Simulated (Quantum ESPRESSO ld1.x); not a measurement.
Results of a calculation; reference values are marked as such.
Am, configuration [Rn] 5f7 7s2. Code: ld1.x of Quantum ESPRESSO 7.5. Model: scalar-relativistic Kohn-Sham, LDA (Slater exchange, Perdew-Wang correlation), spin-polarised, spherical densities, point nucleus; open shells are filled with parallel spins first.

Normalised radial functions P(r) = r R(r), r in bohr:

r	7s up	5f up	5f down
0.001632	0.0301	0.0000	0.0000
0.002638	0.0372	0.0000	0.0000
0.004297	0.0418	0.0000	0.0000
0.006944	0.0381	0.0000	0.0000
0.01131	0.0181	0.0002	0.0002
0.01828	-0.0209	0.0013	0.0012
0.02978	-0.0594	0.0066	0.0063
0.04813	-0.0395	0.0292	0.0280
0.07778	0.0562	0.1056	0.1014
0.1267	0.0629	0.2843	0.2729
0.2048	-0.1018	0.4617	0.4430
0.3336	-0.0063	0.2595	0.2479
0.5391	0.1651	-0.4272	-0.4119
0.8782	-0.1775	-0.9153	-0.8758
1.419	-0.1562	-0.7492	-0.7274
2.294	0.3831	-0.3663	-0.3915
3.736	0.5585	-0.1201	-0.1683
6.038	0.2773	-0.0265	-0.0652
9.837	0.0445	-0.0027	-0.0185

7s up: eigenvalue -4.232 eV, 6 radial nodes at r = 0.0145, 0.0600, 0.154, 0.337, 0.712, 1.65 bohr, <r> = 3.97 bohr, 90 % of the charge inside 5.85 bohr. 5f up: eigenvalue -3.755 eV, 1 radial node at r = 0.410 bohr, <r> = 1.34 bohr, 90 % of the charge inside 2.20 bohr. 5f down (empty): eigenvalue -0.408 eV, 1 radial node at r = 0.409 bohr, <r> = 1.50 bohr, 90 % of the charge inside 2.58 bohr.

The run behind this needed 1.9 s (wall time) on one thread of Intel Xeon at 2.6 GHz. The host was shared, so the time is rough.
